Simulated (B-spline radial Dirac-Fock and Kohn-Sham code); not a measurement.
## Anomalous scattering factors of Cf, 550.1 eV to 7.251 keV

These are calculated numbers from an atomic code on a B-spline grid; the model is the dispersion relation over Dirac-Hartree-Slater subshell photoionisation cross sections, with the Kissel-Pratt high-energy constant (isolated atom, no bound-bound lines or fine structure). The forward scattering factor is f₀ + f′ + i f″.

Edges near this range: M1 6761.0 eV, M2 6345.0 eV, M3 5116.0 eV, M4 4484.0 eV, M5 4247.0 eV, N1 1813.0 eV, N2 1620.0 eV, N3 1292.0 eV, N4 991.0 eV, N5 930.0 eV, N6 538.0 eV, N7 520.0 eV, O1 416.0 eV.

```csv
hν (eV),λ (Å),f′ (e),f″ (e)
550.1,22.54,-80.471,7.119
567.1,21.86,?,?
801.7,15.47,-63.299,44.636
1000,12.40,-52.014,45.545
1253,9.895,-37.218,39.740
1253.6,9.890,-37.209,39.723
1311,9.457,-35.708,40.737
1486.9,8.338,-29.531,36.237
1745,7.105,-25.217,31.128
1806,6.865,-24.841,30.001
2000,6.199,-22.471,27.326
2984.4,4.154,-20.369,16.998
3947,3.141,-26.306,11.854
4000,3.100,-27.232,11.645
4410,2.811,-32.379,23.546
4510.9,2.749,-35.188,31.152
5414.7,2.290,-15.020,28.205
6000,2.066,-11.019,24.124
6403.9,1.936,-10.253,23.124
6930.3,1.789,-8.056,21.468
7051,1.758,-7.575,20.938
7251,1.710,-6.964,20.106
```

Question: What are f′ and f″ at 567.1 eV?

Answer: f′ = -83.704 and f″ = 7.820 electrons. By the optical theorem f″ corresponds to a photoabsorption cross section 2 rₑ λ f″ = 964000 b.
